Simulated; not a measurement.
All-electron atom: U24+ in [Kr] 4d10 4f14 5s2 5p5.5 6s0.5 (fractional occupations, a model configuration). All-electron calculation, Dirac Kohn-Sham, PBE, spin-unpolarised, spherical densities, finite nucleus; open shells fill j = l - 1/2 first; Fermi nuclear charge, rms radius 5.8571 fm. Program: a radial shooting solver on a logarithmic mesh with Libxc functionals.

Normalised radial functions P(r) = r R(r) (large component), r in bohr:

r           5p1/2    6s1/2
0.002501   0.0673   0.1651
0.003309   0.0897   0.1832
0.004343   0.1190   0.1949
0.005747   0.1594   0.1955
0.007543   0.2104   0.1781
0.009981   0.2753   0.1338
0.01321    0.3488   0.0566
0.01733    0.4165  -0.0489
0.02293    0.4568  -0.1729
0.0301     0.4282  -0.2707
0.03983    0.2817  -0.2874
0.05228    0.0043  -0.1670
0.06917   -0.3615   0.0931
0.09153   -0.6197   0.3568
0.1201    -0.5166   0.3836
0.159      0.0501   0.0324
0.2086     0.7190  -0.4462
0.2761     0.8483  -0.5100
0.3624     0.0956   0.0919
0.4794    -1.0298   0.7536
0.6344    -1.5195   0.4737
0.8327    -1.1082  -0.6023
1.102     -0.4294  -1.2289
1.446     -0.0859  -0.8226
1.913     -0.0067  -0.2283
2.511     -0.0002  -0.0253
3.323     0.0000  -0.0008

5p1/2: eigenvalue -773.25 eV, 3 radial nodes at r = 0.0525, 0.156, 0.371 bohr, <r> = 0.649 bohr, 90 % of the charge inside 0.912 bohr. 6s1/2: eigenvalue -466.77 eV, 5 radial nodes at r = 0.0154, 0.0632, 0.162, 0.351, 0.721 bohr, <r> = 1.09 bohr, 90 % of the charge inside 1.50 bohr.

Run time: the calculation behind this took 0.15 s on one thread (processor not recorded).
